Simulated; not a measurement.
Reactions of `O[SiH](P)S`.

Calculated with an electronic-structure code (gas phase, PBE0-D4/def2-TZVP geometries, no zero-point term in ΔE). CCSD(T)/CBS adds triple-zeta CCSD(T) − MP2 to the extrapolated MP2 energy (def2 sets, frozen cores). This one scheme is used for every species, atoms too. Open shells (•) are unrestricted, without spin–orbit coupling. Spin–orbit coupling would lower the free atoms: a little for O, S, Si. For Se outer-core shells are correlated without core-valence functions, so the limit isn't a true one: a few kJ/mol of doubt a bond, and 10 to 20 or more in all where bonds break to atoms. Scalar relativity is left out up to krypton. One conformer a species, not always the lowest.

(1) Order these by ΔE at CCSD(T)/CBS, lowest first. (Estimate.)
A. `O[SiH](P)S` + `N[SiH2][SiH2][SeH]` → `P[SiH2][SeH]` + `N[SiH2][SiH](O)S`
B. `O[SiH](P)S` + CH₃OH → `CO[SiH](O)S` + PH₃
C. `O[SiH](P)S` → `OP([SiH3])S`
D. `O[SiH](P)S` → `O[SiH]` + `PS`
E. `O[SiH](P)S` → 5 H• + O• + P• + S• + Si•
F. `O[SiH](P)S` + `CC(N)([SiH3])S` → `O[SiH]([SiH3])P` + `CC(N)(S)S`
G. `O[SiH](P)S` + CH₄ → `C[SiH](O)P` + H₂S
H. `O[SiH](P)S` + CH₃NH₂ → `CNP` + `O[SiH2]S`

Largest T1 diagnostic: 0.016, for `O[SiH]`.

Answers

(1) B (-0.93 eV), A (+0.11 eV), H (+0.48 eV), G (+0.73 eV), F (+1.15 eV), C (+1.61 eV), D (+2.83 eV), E (+29.65 eV).

Wall times of runs on species here (3 to 14 atoms): PBE0-D4/def2-TZVP relaxation (19 runs), 0.6 s to 2.1 min each; PBE0-D4/def2-TZVP vibrational analysis (12 runs), 1.7 s to 2.9 min each. They ran on 2 to 4 threads of various AMD EPYC, Arm Neoverse and Intel Xeon processors (where recorded). Some hosts were shared, and the program was a development build.
